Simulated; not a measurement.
Basis sets compared for Al(PMe2H)Cl3 (C2H7AlCl3P). The state is a singlet with charge 0. Geometry PBE-D4/def2-SVP. The program on 4 threads of Intel Xeon on a shared host; times are rough, and most runs start from earlier orbitals.

Cartesian coordinates in Å:
```
Al -2.0626 -0.6428 -0.2673
P 0.2101 -0.2461 0.4720
C 1.4277 -0.7733 -0.7916
C 0.4937 1.5331 0.8063
H 0.6501 -0.8951 1.6662
H 1.3117 -1.8632 -0.9508
H 2.4690 -0.5379 -0.4998
H 1.1663 -0.2573 -1.7366
H 0.2235 2.0889 -0.1133
H -0.1969 1.8466 1.6134
H 1.5409 1.7484 1.0922
Cl -1.8972 0.5976 -2.0162
Cl -3.2280 0.1472 1.3345
Cl -2.1085 -2.7464 -0.6089
```

Binding counts from free atoms (Al doublet, P quartet, C triplet, H doublet, Cl doublet) in the same basis, without a counterpoise term.

```csv
level,functions,energy (Eh),HOMO (eV),LUMO (eV),binding per atom (eV),wall time
PBE-D4/def2-SVP,153,-2043.4184,-6.80,-0.89,3.70,1.9 s
PBE-D4/def2-TZVP,289,-2044.1914,-7.03,-1.21,3.69,6 s
PBE0-D4/def2-SVP,153,-2043.6137,-8.24,-0.06,3.67,2.9 s
PBE0-D4/def2-TZVP,289,-2044.3758,-8.31,-0.35,3.66,9.5 s
CAM-B3LYP-D4/def2-TZVP (with forces),289,-2045.1758,-9.63,0.66,3.64,21 s
```

Problem. Estimate the rows for PBE-D4/def2-TZVPD, PBE0-D4/def2-TZVPD, CAM-B3LYP-D4/def2-TZVPD.

Solution. 
```
                  level  functions  energy (Eh)  HOMO (eV)  LUMO (eV)  binding per atom (eV)  wall time
      PBE-D4/def2-TZVPD        361   -2044.1944      -7.10      -1.42                   3.69        7 s
     PBE0-D4/def2-TZVPD        361   -2044.3780      -8.34      -0.66                   3.66       13 s
CAM-B3LYP-D4/def2-TZVPD        361   -2045.1784      -9.67       0.09                   3.64       17 s
```
